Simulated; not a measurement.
Reactions of BFH$_{4}$SeSi, SMILES `FB([SiH3])[SeH]`.

Calculated with an electronic-structure code (gas phase, PBE0-D4/def2-TZVP geometries, no zero-point term in ΔE). CCSD(T)/CBS adds triple-zeta CCSD(T) − MP2 to the extrapolated MP2 energy (def2 sets, frozen cores). This one scheme is used for every species. DFT in def2-TZVPP. B3LYP here is the variant with VWN-RPA as its local correlation; programs differ in this. def2 core potentials past Kr. For As, In, Se, Sn outer-core shells are correlated without core-valence functions, which leaves a few kJ/mol of doubt a bond. Scalar relativity is left out up to krypton. One conformer a species, not always the lowest.

| reaction | B3LYP-D4 (kJ/mol) | PBE0-D4 (kJ/mol) | ωB97M-V (kJ/mol) |
| --- | --- | --- | --- |
| `FB([SiH3])[SeH]` + `C[Si](F)(F)F` → `F[Si](F)(F)[SeH]` + `CB(F)[SiH3]` | 31 | 30 | 28 |
| `FB([SiH3])[SeH]` + `CN[SiH](C)S` → `CNB(F)[SiH3]` + `C[SiH](S)[SeH]` | -78 | -81 | -79 |
| `FB([SiH3])[SeH]` + `C1C[AsH]1` → `[SiH3]C1C[AsH]1` + `FB[SeH]` | -22 | -19 | -27 |
| `FB([SiH3])[SeH]` + `FC1=C[SiH2]O1` → `FB(F)[SeH]` + `[SiH3]C1=C[SiH2]O1` | -201 | -187 | -202 |
| `FB([SiH3])[SeH]` + CH₄ → `CB(F)[SiH3]` + H₂Se | 73 | 73 | 68 |
| `FB([SiH3])[SeH]` + `OC(F)(F)F` → `FC(F)(F)[SeH]` + `OB(F)[SiH3]` | -37 | -25 | -34 |
| `FB([SiH3])[SeH]` → `B[Se][SiH2]F` | -74 | -69 | -79 |
| `FB([SiH3])[SeH]` + `[OH][In]([SH])[O][SiH3]` → `[SiH3][O][In]([SH])[O][SiH3]` + `FB[SeH]` | -118 | -104 | -120 |
| `FB([SiH3])[SeH]` + `OPO` → `OP(O)[SeH]` + `FB[SiH3]` | 48 | 52 | 52 |
| `FB([SiH3])[SeH]` + `[NH2][SnH2][Cl]` → `NB(F)[SeH]` + `[SiH3][SnH2][Cl]` | -157 | -160 | -160 |

**Question.** Give the CCSD(T)/CBS values in the same order. (Best estimate.)

**Answer.** The program gave: 32, -76, -28, -209, 75, -31, -86, -120, 55, -152 kJ/mol.

Largest T1 diagnostic: 0.016, for `[OH][In]([SH])[O][SiH3]`.

Wall-clock times of runs on species here (3 to 14 atoms): PBE0-D4/def2-TZVPP single point (27 runs), 0.25 to 9.5 s each on 2 to 4 threads, plus one NVIDIA H100 GPU for one of the runs; PBE0-D4/def2-TZVP vibrational analysis (20 runs), 1.7 s to 4.4 min each on 2 to 4 threads. They ran on various AMD EPYC, Arm Neoverse and Intel Xeon processors (where recorded). Some hosts and some GPUs were shared, and the program was a development build.
